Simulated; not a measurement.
Reaction (ligand exchange at the Si–O bond): `CO[SiH](Cl)Cl` + `S[SiH2]Cl` → `Cl[SiH2]S[SiH](Cl)Cl` + CH₃OH

Calculated with an electronic-structure code (gas phase, PBE0-D4/def2-TZVP geometries, no zero-point term in ΔE). CCSD(T)/CBS is the MP2 limit (def2-TZVPP, def2-QZVPP) plus CCSD(T) − MP2 in def2-TZVPP, frozen cores. This one scheme is used for every species. One conformer a species, not always the lowest.

```tsv
species	CCSD(T)/CBS(def2) energy (Eh)
`CO[SiH](Cl)Cl`	-1324.41131
`S[SiH2]Cl`	-1148.50980
`Cl[SiH2]S[SiH](Cl)Cl`	-2357.28421
CH₃OH	-115.61712
```

Work out ΔE.

ΔE = (-2357.28421) + (-115.61712) − (-1324.41131) − (-1148.50980) = 0.01978 Eh = +12.4 kcal/mol.

Largest T1 diagnostic among the species: 0.010.

The D4 term adds −3.0 kcal/mol with B3LYP and −1.7 kcal/mol with PBE0; it sums over pairs of atoms, weighted by their polarisabilities, and B3LYP, whose exchange is more repulsive, gets the larger term. In def2-TZVPP, CCSD(T) changes the Hartree–Fock value by −4.9 kcal/mol (the triples alone add −1.0 kcal/mol) and MP2 changes it by −6.3 kcal/mol.

B3LYP here is the variant with VWN-RPA as its local correlation; programs differ in this.

Wall times of runs on species here (6 to 9 atoms): PBE0-D4/def2-TZVPP single point (4 runs), 1.2 to 8.5 s each on 2 to 4 threads, plus one NVIDIA H100 GPU for one of the runs; CCSD(T)/def2-QZVPP single point, 87 s on 2 threads. They ran on AMD EPYC 7R13 or Arm Neoverse V1 (where recorded). Some hosts and some GPUs were shared, and the program was a development build.
